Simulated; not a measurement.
Consider the formal exchange of groups at a Ge–I bond: `[F][Ge]([Cl])([Cl])[I]` + `CC(F)S` → `[F][Ge]([SH])([Cl])[Cl]` + `CC(F)I`.

Computed with an electronic-structure code on PBE0-D4/def2-TZVP structures; ΔE is electronic, products minus reactants. CBS: MP2 limit from def2 TZ/QZ plus the TZ coupled-cluster correction, frozen cores. DFT in def2-TZVPP. B3LYP here is the variant with VWN-RPA as its local correlation; programs differ in this. def2 core potentials past Kr. For Ge, I outer-core shells are correlated without core-valence functions, which leaves a few kJ/mol of doubt a bond. Scalar relativity is left out up to krypton. One conformer a species, not always the lowest.

`[F][Ge]([Cl])([Cl])[I]`:

```xyz
5

F     0.948    0.747    1.298
Ge   -0.007    0.028    0.066
Cl   -0.911   -1.682    0.923
Cl   -1.490    1.444   -0.453
I     1.460   -0.537   -1.834
```

`CC(F)S`:

Z-matrix (Å, degrees):
```
C
C 1 1.506
H 1 1.090 2 110.4
H 1 1.092 2 110.3 3 120.3
H 1 1.092 2 109.7 3 -120.3
F 2 1.384 1 108.6 3 176.4
S 2 1.800 1 114.3 3 -59.2
H 2 1.094 1 111.4 3 58.9
H 7 1.344 2 96.1 1 -45.3
```

`[F][Ge]([SH])([Cl])[Cl]`:

```xyz
6

F    -1.398   -0.095   -1.222
Ge    0.093   -0.192   -0.370
S     0.302    1.464    1.034
Cl    1.638   -0.080   -1.809
Cl    0.061   -2.097    0.561
H    -0.697    0.999    1.806
```

`CC(F)I`:

Z-matrix (Å, degrees):
```
C
C 1 1.498
H 1 1.090 2 110.8
H 1 1.090 2 110.4 3 120.8
H 1 1.094 2 108.8 3 -119.7
F 2 1.361 1 110.5 3 60.7
I 2 2.166 1 111.4 3 -60.1
H 2 1.090 1 113.7 3 -177.3
```

```json
{"level": "B3LYP", "ΔE (kJ/mol)": "27.9"}
{"level": "SCS-MP2/def2-TZVPP", "ΔE (kJ/mol)": "25.9"}
```

(1) What does CCSD(T)/CBS give? (An estimate is asked.)

Largest T1 diagnostic among the species: 0.011.

Answers

(1) The program gave: +26.7 kJ/mol. The listed levels differ from it by 1.2, -0.8 kJ/mol.

From r2SCAN to r2SCAN0 (25 % exact exchange), in def2-TZVPP and without D4, ΔE moves by +3.4 kJ/mol. Leaving LDA and LC-ωPBE aside and taking each functional with its dispersion term where it has one, the values, not all of them listed here, spread over 8.3 kJ/mol, from BLYP-D4 to BHLYP-D4.

CCSD(T)/CBS has its own doubt, a few kJ/mol and more with outer-core shells, so smaller differences from it don't rank the levels.

Wall-clock times of runs on species here (5 to 9 atoms): BLYP-D4/def2-TZVPP single point (4 runs), 2.4 to 6 s each on 2 to 4 threads; PBE0-D4/def2-TZVPP single point (4 runs), 3.4 to 7 s each on 2 to 4 threads; PBE0-D4/def2-TZVP relaxation (4 runs), 9 to 51 s each on 2 to 4 threads, plus one NVIDIA H100 GPU for one of the runs; CCSD(T)/def2-TZVPP single point (4 runs), 3 s to 3.1 min each on 2 to 4 threads, plus one NVIDIA H100 GPU for one of the runs. They ran on various AMD EPYC, Arm Neoverse and Intel Xeon processors (where recorded). Some hosts and some GPUs were shared, so the times are rough. The program was a development build.
